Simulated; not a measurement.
A set of 12 reactions (substitution), with CCSD(T)/CBS values in kJ/mol:

```json
{"reaction": "`CCCCO` + `C[S][Hf]([OH])([F])[Cl]` → `C[O][Hf]([F])([Cl])[S]C` + `CCCO`", "ΔE": "43.4"}
{"reaction": "`OC(F)([SiH3])Cl` + HCl → `OC(F)(Cl)Cl` + SiH₄", "ΔE": "56.8"}
{"reaction": "`c1ccc(C2CC2)cc1` + NH₃ → `NC1CC1` + `c1ccccc1`", "ΔE": "46.1"}
{"reaction": "`CCB(N)Br` + `[SiH3][SiH2]S` → `CS[SiH2][SiH3]` + `CB(N)Br`", "ΔE": "2.1"}
{"reaction": "`C/C=C(\\O)F` + NH₃ → `N/C=C(\\O)F` + CH₄", "ΔE": "30.3"}
{"reaction": "`CC1N=C[Se]1` + `CC(O)(F)F` → `COC(C)(F)F` + `C1=NC[Se]1`", "ΔE": "79.1"}
{"reaction": "`C[CH](O)[InH2]` + NH₃ → `N[CH](O)[InH2]` + CH₄", "ΔE": "5.2"}
{"reaction": "`NC(N)(O)F` + H₂S → `NC(N)(F)S` + H₂O", "ΔE": "16.6"}
{"reaction": "`NC(O)[SiH2]S` + `SS` → `NC(O)SS` + `[SiH3]S`", "ΔE": "3.3"}
{"reaction": "`C[SiH2][SiH2]CF` + `F[Si](S)(Cl)Cl` → `CS[Si](F)(Cl)Cl` + `FC[SiH2][SiH3]`", "ΔE": "46.6"}
{"reaction": "`C[CH2][In]([OH])[F]` + H–F → `[OH][In]([F])[CH2]F` + CH₄", "ΔE": "68.2"}
{"reaction": "`CC(=O)CC=O` + `NC(N)=O` → `CNC(N)=O` + `O=CCC=O`", "ΔE": "60.9"}
```

Isolated molecules relaxed with PBE0-D4/def2-TZVP; ΔE leaves out vibrations. CBS: MP2 limit from def2 TZ/QZ plus the TZ coupled-cluster correction, frozen cores. This one scheme is used for every species. Double bonds are as drawn, so ΔE can hold a change between cis and trans. Functionals use def2-TZVPP. B3LYP here is the variant with VWN-RPA as its local correlation; programs differ in this. def2 core potentials past Kr. For Br, Hf, In, Se outer-core shells are correlated without core-valence functions, which leaves a few kJ/mol of doubt a bond. Scalar relativity is left out up to krypton. One conformer a species, not always the lowest.

(1) Give the mean, mean absolute and largest difference (level minus CCSD(T)/CBS, kJ/mol) for: r2SCAN-D4, ωB97X-V, ωB97M-V, r2SCAN, PBE0, B3LYP, HF/def2-TZVPP, MP2/def2-TZVPP, SCS-MP2/def2-TZVPP, CCSD/def2-TZVPP, HF/def2-QZVPP, SCS-MP2/def2-QZVPP, HF/CBS(def2), CCSD/CBS(def2). (Estimate.)

The largest T1 diagnostic in the set is 0.016, for `O=CCC=O` (customary mark 0.02).

CCSD(T)/CBS is a level of theory with its own doubt, and the functionals carry their triple-zeta basis error, so these figures describe this set and don't rank the functionals.

Results:

(1) The program gave:
```
             level  mean  mean absolute  largest
         r2SCAN-D4  -4.3            6.1    -21.0
           ωB97X-V  -4.1            5.7    -19.9
           ωB97M-V  -2.5            4.6    -16.8
            r2SCAN  -4.7            6.6    -22.0
              PBE0  -4.2            5.6    -16.0
             B3LYP  -7.0            8.6    -28.8
     HF/def2-TZVPP  -4.5            9.8     30.6
    MP2/def2-TZVPP   1.4            3.0      8.5
SCS-MP2/def2-TZVPP  -1.2            2.4     -5.7
   CCSD/def2-TZVPP  -0.3            3.8     13.0
     HF/def2-QZVPP  -4.4            9.6     29.8
SCS-MP2/def2-QZVPP  -0.7            1.2     -2.7
      HF/CBS(def2)  -4.4            9.6     29.7
    CCSD/CBS(def2)   0.5            1.6     -4.3
```

Wall-clock times of runs on species here (2 to 19 atoms): PBE0-D4/def2-TZVPP single point (44 runs), 0.15 to 14 s each on 2 to 4 threads, plus one NVIDIA H100 GPU for 3 of the runs; B97M-V/def2-TZVPP single point (38 runs), 0.45 to 25 s each on 2 to 4 threads, plus one NVIDIA H100 GPU for 2 of the runs; CCSD(T)/def2-QZVPP single point (9 runs), 0.75 to 27 s each on 2 threads, plus one NVIDIA H100 GPU for one of the runs; wB97M-V/def2-TZVPP single point (44 runs), 0.55 to 28 s each on 2 to 4 threads, plus one NVIDIA H100 GPU for 3 of the runs; PBE0-D4/def2-TZVP relaxation (44 runs), 0.6 s to 2.6 min each on 2 to 4 threads, plus one NVIDIA H100 GPU for 3 of the runs; PBE0-D4/def2-TZVP vibrational analysis (34 runs), 0.8 s to 6.7 min each on 2 to 4 threads. They ran on various AMD EPYC, Arm Neoverse and Intel Xeon processors (where recorded). Some hosts and some GPUs were shared, so the times are rough. The program was a development build.
